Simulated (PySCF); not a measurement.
CH4N, charge -1, singlet, at a GFN2-xTB geometry (a state made from the parent by changing its charge).

The PySCF input:
```python
from pyscf import gto, scf, mp

mol = gto.M(
    atom='''
C    -0.550091    0.137631    0.116936
N     0.705914   -0.290934   -0.231033
H    -0.839224    0.171356    1.261819
H    -1.307578   -0.532881   -0.331230
H    -0.891479    1.218334   -0.216274
H     1.397430    0.353939    0.201303
''',
    basis='aug-cc-pvdz',
    charge=-1,
    spin=0,
    verbose=4,
)

mf = scf.RHF(mol)
mf.kernel()

pt = mp.MP2(mf)
pt.kernel()
print('E(MP2) = %.10f' % pt.e_tot)
```

Give the MP2 correlation energy at the level PySCF with MP2/aug-cc-pVDZ.

-0.3688 Eh

Predict the total energy from MP2/aug-cc-pVDZ.

-94.924942 Ha

Give the number of basis functions at the level MP2/aug-cc-pVDZ.

82

What SCF-reference HOMO energy does MP2/aug-cc-pVDZ give?

-1.23 eV

Give the nuclear repulsion energy at the level MP2/aug-cc-pVDZ.

36.3098 Eh
